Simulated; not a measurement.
The gradient vanishes at this geometry of HOSi (charge +1), reached from a start meant as [HOSi]+ (point group C∞v).

```xyz
3

O      1.5042     0.0296     0.0136
Si    -0.0022    -0.0005    -0.0001
H     -1.5021    -0.0290    -0.0135
```
Charge +1, spin multiplicity 1.

A frequency calculation with PBE/def2-TZVP, restricted follows. What does it show?

Minimum. Vibrational wavenumbers (cm⁻¹): 412, 412, 1251, 2133. Another start of this set ends 60.5 kcal/mol lower at this level (the intended structure, SMILES [OH+]=[Si]; C∞v).
